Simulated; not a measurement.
Consider the formal exchange of groups at the Si–N bond: `NB[SiH2]N` + `C#CC=C` → `C=C[SiH2]BN` + `C#CN`.

Calculated with an electronic-structure code (gas phase, PBE0-D4/def2-TZVP geometries, no zero-point term in ΔE). CBS: MP2 limit from def2 TZ/QZ plus the TZ coupled-cluster correction, frozen cores. This one scheme is used for every species. DFT in def2-TZVPP. Each species was taken in one conformer, which may not be the lowest.

CCSD(T)/CBS gives +0.95 eV.

**Question.** Another level gave +0.82 eV. Which?
A. ωB97M-V/def2-TZVPP
B. MP2/def2-TZVPP
C. CCSD/def2-TZVPP
D. PBE0-D4/def2-TZVPP

**Answer.** D. PBE0-D4 0.82, CCSD/def2-TZVPP 0.93, ωB97M-V 0.87, MP2/def2-TZVPP 0.98 eV.

Largest T1 diagnostic among the species: 0.013.

CCSD(T)/CBS has its own doubt, a few kJ/mol and more with outer-core shells, so smaller differences from it don't rank the levels.

Wall-clock times of runs on species here: CCSD(T)/def2-TZVPP single point (4 runs), 3.3 s to 5.9 min each. They ran on 2 to 4 threads of Arm Neoverse V2 (where recorded). Some shared hosts; development build.
